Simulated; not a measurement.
The numbers below are computed, except where a source is named.
Task: The mean radii <r> (bohr) of the occupied orbitals of an atom or ion are listed with their occupations. Level of theory: Dirac Kohn-Sham, BLYP, spin-unpolarised, spherical densities, finite nucleus; Fermi nuclear charge, rms radius of each element as measured or else 0.836 A^(1/3) + 0.57 fm (a radial shooting solver on a logarithmic mesh with Libxc functionals).

| orbital | occ. | <r> |
|---|---|---|
| 1s1/2 | 2 | 0.01240 |
| 2s1/2 | 2 | 0.05116 |
| 2p1/2 | 2 | 0.04100 |
| 2p3/2 | 4 | 0.05208 |
| 3s1/2 | 2 | 0.1336 |
| 3p1/2 | 2 | 0.1249 |
| 3p3/2 | 4 | 0.1448 |
| 3d3/2 | 4 | 0.1244 |
| 3d5/2 | 6 | 0.1301 |
| 4s1/2 | 2 | 0.2887 |
| 4p1/2 | 2 | 0.2858 |
| 4p3/2 | 4 | 0.3240 |
| 4d3/2 | 4 | 0.3183 |
| 4d5/2 | 6 | 0.3293 |
| 4f5/2 | 6 | 0.3132 |
| 4f7/2 | 8 | 0.3185 |
| 5s1/2 | 2 | 0.5900 |
| 5p1/2 | 2 | 0.6088 |
| 5p3/2 | 4 | 0.6895 |
| 5d3/2 | 4 | 0.7580 |
| 5d5/2 | 6 | 0.7859 |
| 6s1/2 | 2 | 1.306 |
| 6p1/2 | 2 | 1.460 |
| 6p3/2 | 4 | 1.739 |
| 5f5/2 | 4.28571 | 1.175 |
| 5f7/2 | 5.71429 | 1.225 |
| 7s1/2 | 1 | 3.580 |

Name the element and its charge. Open shells, if any, are shared by 2j + 1.

Result: Z = 98, californium, charge +1: Cf+ in [Rn] 5f10 7s1. The 1s radius gives Z: for a bare nucleus <r> = (2 gamma + 1)/(2Z) with gamma = sqrt(1 - (Z/c)^2), 0.01223 bohr for Z = 98, and screening makes it slightly larger (0.01240 here). The occupations add up to 97, and the charge is Z minus that.

Cost: the run behind this took 0.21 s (wall time) on one thread (processor not recorded).
